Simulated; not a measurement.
All-electron atom: Ag in [Kr] 4d10 4f1 (not the ground configuration). Method: scalar-relativistic Kohn-Sham, PBE, spin-unpolarised, spherical densities, point nucleus; computed with a radial shooting solver on a logarithmic mesh with Libxc functionals.

Unscreened Slater integrals over Kohn-Sham orbitals (cm^-1). Empty in this configuration: 5s.

| integral | value |
|---|---|
| F0(4f,4f) | 11389 |
| F2(4f,4f) | 6748.3 |
| F4(4f,4f) | 4635.2 |
| F6(4f,4f) | 3479.8 |
| F0(4f,4d) | 13779 |
| F2(4f,4d) | 182.64 |
| F4(4f,4d) | 10.324 |
| G1(4f,4d) | 2.9269 |
| G3(4f,4d) | 1.5968 |
| G5(4f,4d) | 1.0747 |
| F0(4f,4p) | 13779 |
| F2(4f,4p) | 89.376 |
| G2(4f,4p) | 0.25087 |
| G4(4f,4p) | 0.15871 |
| F0(4f,4s) | 13779 |
| G3(4f,4s) | 0.12217 |
| F0(4f,5s) | 13777 |
| G3(4f,5s) | 25.365 |
| F0(4d,4d) | 144670 |
| F2(4d,4d) | 70601 |
| F4(4d,4d) | 45687 |
| F0(4d,4p) | 165660 |
| F2(4d,4p) | 79976 |
| G1(4d,4p) | 100060 |
| G3(4d,4p) | 60814 |
| F0(4d,4s) | 170900 |
| G2(4d,4s) | 72856 |
| F0(4d,5s) | 85664 |
| G2(4d,5s) | 14750 |
| F0(4p,4p) | 197310 |
| F2(4p,4p) | 103230 |
| F0(4p,4s) | 206050 |
| G1(4p,4s) | 139620 |
| F0(4p,5s) | 88955 |
| G1(4p,5s) | 5027.9 |
| F0(4s,4s) | 216180 |
| F0(4s,5s) | 89623 |
| G0(4s,5s) | 3256.4 |
| F0(5s,5s) | 69939 |

Derived for the open shells (J is the average intra-shell exchange parameter used in DFT+U). 4f: F4/F2 = 0.687, F6/F2 = 0.516, J = (286 F2 + 195 F4 + 250 F6)/6435 = 575.6 cm^-1.

Timing: the calculation behind this took 0.19 s on one thread (processor not recorded).
